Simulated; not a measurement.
Reactions of `CC[CH2][SbH2]`.

Isolated molecules relaxed with PBE0-D4/def2-TZVP; ΔE leaves out vibrations. CBS: MP2 limit from def2 TZ/QZ plus the TZ coupled-cluster correction, frozen cores. This one scheme is used for every species. DFT in def2-TZVPP. B3LYP here is the variant with VWN-RPA as its local correlation; programs differ in this. def2 core potentials past Kr. For Ga, Sb outer-core shells are correlated without core-valence functions, which leaves a few kJ/mol of doubt a bond. Scalar relativity is left out up to krypton. One conformer a species, not always the lowest.

```json
{"reaction": "`CC[CH2][SbH2]` + `[NH2][Al]([OH])[OH]` → `C[NH][Al]([OH])[OH]` + `C[CH2][SbH2]`", "B3LYP-D4 (kJ/mol)": "41"}
{"reaction": "`CC[CH2][SbH2]` + `BN` → `BNCC` + `[CH3][SbH2]`", "B3LYP-D4 (kJ/mol)": "15"}
{"reaction": "`CC[CH2][SbH2]` + `[OH][GaH2]` → `[GaH2][O][SbH2]` + `CCC`", "B3LYP-D4 (kJ/mol)": "-36"}
{"reaction": "`CC[CH2][SbH2]` + `OC(O)=CCl` → `CC(Cl)=C(O)O` + `C[CH2][SbH2]`", "B3LYP-D4 (kJ/mol)": "5"}
{"reaction": "`CC[CH2][SbH2]` + CH₃SH → `C[S][SbH2]` + `CCC`", "B3LYP-D4 (kJ/mol)": "-74"}
{"reaction": "`CC[CH2][SbH2]` + CH₃SH → `CCCSC` + `[SbH3]`", "B3LYP-D4 (kJ/mol)": "10"}
{"reaction": "`CC[CH2][SbH2]` + `N[SiH3]` → `[SiH3][NH][SbH2]` + `CCC`", "B3LYP-D4 (kJ/mol)": "-20"}
{"reaction": "`CC[CH2][SbH2]` + `NC=O` → `O=C[NH][SbH2]` + `CCC`", "B3LYP-D4 (kJ/mol)": "-28"}
{"reaction": "`CC[CH2][SbH2]` + `CNC` → `C[N](C)[SbH2]` + `CCC`", "B3LYP-D4 (kJ/mol)": "2"}
{"reaction": "`CC[CH2][SbH2]` + `OC(O)F` → `CCOC(O)F` + `[CH3][SbH2]`", "B3LYP-D4 (kJ/mol)": "24"}
```

Task: Give the CCSD(T)/CBS values in the same order. (An estimate is asked.)

Result: Computed: 48, 20, -27, 7, -66, 17, -15, -23, 4, 34 kJ/mol.

Largest T1 diagnostic: 0.017, for `O=C[NH][SbH2]`.

Wall times of runs on species here (4 to 15 atoms): PBE0-D4/def2-TZVPP single point (24 runs), 0.3 to 6 s each on 2 to 4 threads, plus one NVIDIA H100 GPU for one of the runs; PBE0-D4/def2-TZVP vibrational analysis (21 runs), 3.5 s to 4.7 min each on 2 to 4 threads. They ran on various AMD EPYC, Arm Neoverse and Intel Xeon processors (where recorded). Some hosts and some GPUs were shared, so the times are rough. The program was a development build.
